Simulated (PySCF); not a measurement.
Finite-field polarisability of Rn⁺ (radon, charge +1)

[Xe] 4f14 5d10 6s2 6p5, 2P determinant. Computed with PySCF 2.14 in aug-cc-pwCVTZ-PP with ECP60MDF (8s7p6d4f1g, 96 functions), with a scalar-relativistic core potential. Frozen: 5s2 5p6 5d10. Energy changes in a uniform field (μhartree):

```
axis  F (au)        HF       MP2      CCSD   CCSD(T)
   x  0.0031   -98.204   -99.479   -99.411   -99.577
   x  0.0062  -392.865  -397.969  -397.700  -398.365
   y   0.003   -99.919  -101.334  -101.100  -101.354
   y   0.006  -399.761  -405.424  -404.490  -405.505
```

By symmetry the remaining axis equals y.

Problem. Derive α along x at CCSD(T) from the two fields.

Solution. With ΔE = −αF²/2 − γF⁴/24, α = −(16 ΔE(F) − ΔE(2F))/(6F²) = 20.72 bohr³.

Problem. And the mean polarisability at each level?

Solution. The components xx, yy, zz at CCSD(T) are 20.72, 22.52, 22.52, the third axis being equal by symmetry to one of the two computed. Means: HF 21.61, MP2 21.91, CCSD 21.87, CCSD(T) 21.92 bohr³.

Spin-orbit coupling, absent here, splits the open shell strongly.
